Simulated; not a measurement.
This geometry of CH6N2OSn (11 atoms, charge 0, multiplicity 1) is a first-order saddle point.

Theory: RKS LDA/def2-SVP.

```xyz
11
Properties=species:S:1:pos:R:3
N -0.284 0.441 1.328
C 0.883 0.189 0.634
N 1.112 -1.007 0.047
Sn 0.359 0.554 -1.802
O -1.542 0.421 -1.015
H -0.280 1.350 1.804
H -1.104 0.369 0.663
H 1.772 0.820 0.839
H 0.318 -1.638 0.272
H 0.859 -1.205 -1.381
H -2.027 -0.349 -1.369
```

Task: Which two structures does it join? (They come from a converged band through this point; their orientation in space is the band's.)

Result: Bonds broken: Sn4–H10. Bonds formed: C2–Sn4, N3–H10.

Initial state:

```xyz
11
Properties=species:S:1:pos:R:3
N -0.301 0.577 1.404
C 0.912 0.224 0.997
N 1.142 -0.749 0.140
Sn 0.576 0.235 -1.922
O -1.306 0.282 -0.922
H -0.385 1.397 2.014
H -1.019 0.411 0.584
H 1.784 0.822 1.349
H 0.271 -1.306 0.046
H 0.212 -1.443 -2.481
H -1.821 -0.506 -1.186
```

Final state:

```xyz
11
Properties=species:S:1:pos:R:3
N -0.223 0.289 1.263
C 0.801 0.295 0.289
N 0.889 -1.020 -0.359
Sn 0.093 0.650 -1.833
O -1.720 0.507 -0.892
H -0.102 1.048 1.942
H -1.143 0.404 0.765
H 1.777 0.658 0.666
H 0.287 -1.697 0.144
H 1.841 -1.392 -0.483
H -2.434 0.199 -1.481
```

Task: How far does it lie above each of them?

Result: 1.26 eV above the first and 1.28 eV above the second. This is the barrier of this one path; another mechanism may lie lower. The orbitals stay closed-shell, which can raise the energy where a bond breaks towards radicals; this wasn't checked here.

Run time: 60 s on 2 threads of Intel(R) Xeon(R) 6975P-C (Granite Rapids), on a shared host, peak memory 0.19 GiB.
